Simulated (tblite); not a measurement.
Species: C₆H₈P₂.
SMILES: `Cc1cpcpc1C`

Calculated harmonic vibrations of the isolated species, GFN2-xTB (tblite), most abundant isotopes, no scaling. This tight-binding method is rough: wavenumbers can miss measured ones by several per cent, in bad cases by 10 to 20.

Harmonic wavenumbers (cm⁻¹): 94.1, 141.9, 148.8, 236.8, 293.8, 322.8, 337.2, 342.2, 367.3, 397.2, 562.3, 566.4, 664.9, 749.0, 773.3, 806.1, 854.3, 974.1, 992.6, 1006.4, 1021.5, 1039.2, 1101.2, 1157.8, 1207.9, 1264.4, 1399.2, 1408.1, 1435.6, 1447.4, 1471.5, 1481.0, 1490.6, 1495.5, 2983.2, 2997.0, 2997.3, 3000.8, 3013.4, 3015.6, 3017.8, 3043.5.

A = 2070, B = 1421, C = 851.7 MHz; mass 142.010 u (most abundant isotopes); point group Cs, symmetry number 1.

What is the zero-point energy?

Half the sum of the wavenumbers: 26560 cm⁻¹ = 75.94 kcal/mol.

Entropy at 500 K, 1 bar (ideal gas, RRHO, classical rotation)?

Translation 43.36, rotation 30.78, vibration 38.55: S = 112.7 cal/(mol K).

And Cp and H(500 K) − H(0)?

Cp = 49.68 cal/(mol K), of which vibrations give 41.73 (their classical limit is 42 R = 83.5); H(500 K) − H(0) = 14.62 kcal/mol without the zero-point energy, 10.64 from vibrations.

Which modes carry the vibrational entropy at 500 K?

94.1 cm⁻¹: 4.59; 141.9 cm⁻¹: 3.78; 148.8 cm⁻¹: 3.69; 236.8 cm⁻¹: 2.79; 293.8 cm⁻¹: 2.38; 322.8 cm⁻¹: 2.20 cal/(mol K); the other 36 give 19.12 together.

Blend soft modes into free rotors: weight 1/[1 + (100 cm⁻¹/ν̃)⁴] for the oscillator and the rest for a rotor with moment μB/(μ + B), μ = h/(8π²ν), B = 10⁻⁴⁴ kg m². What vibrational entropy results?

37.62 cal/(mol K) in place of 38.55, which changes −T·S at 500 K by +0.46 kcal/mol.

How do the functions run with temperature in this model?

```json
{"T (K)": "50", "S (cal/(mol K))": "56.7", "Cp (cal/(mol K))": "10.3", "H − H(0) (kcal/mol)": "0.43", "G − H(0) (kcal/mol)": "-2.40", "ln q(vib)": "0.10"}
{"T (K)": "100", "S (cal/(mol K))": "65.4", "Cp (cal/(mol K))": "15.6", "H − H(0) (kcal/mol)": "1.08", "G − H(0) (kcal/mol)": "-5.47", "ln q(vib)": "0.65"}
{"T (K)": "298.15", "S (cal/(mol K))": "91.1", "Cp (cal/(mol K))": "34.2", "H − H(0) (kcal/mol)": "6.06", "G − H(0) (kcal/mol)": "-21.10", "ln q(vib)": "4.38"}
{"T (K)": "373.15", "S (cal/(mol K))": "99.5", "Cp (cal/(mol K))": "40.6", "H − H(0) (kcal/mol)": "8.87", "G − H(0) (kcal/mol)": "-28.26", "ln q(vib)": "5.97"}
{"T (K)": "750", "S (cal/(mol K))": "135.4", "Cp (cal/(mol K))": "62.2", "H − H(0) (kcal/mol)": "28.72", "G − H(0) (kcal/mol)": "-72.82", "ln q(vib)": "13.93"}
{"T (K)": "1000", "S (cal/(mol K))": "154.4", "Cp (cal/(mol K))": "70.1", "H − H(0) (kcal/mol)": "45.33", "G − H(0) (kcal/mol)": "-109.12", "ln q(vib)": "18.83"}
```

q(vib) and H(0) count from the zero-point level.

What must be added to the electronic energy to get the Gibbs energy at 500 K and 1 bar?

ZPE + [H(500 K) − H(0)] − T·S = 75.94 + 14.62 − 56.35 = 34.21 kcal/mol.

Hindered rotation and anharmonicity are outside this model.
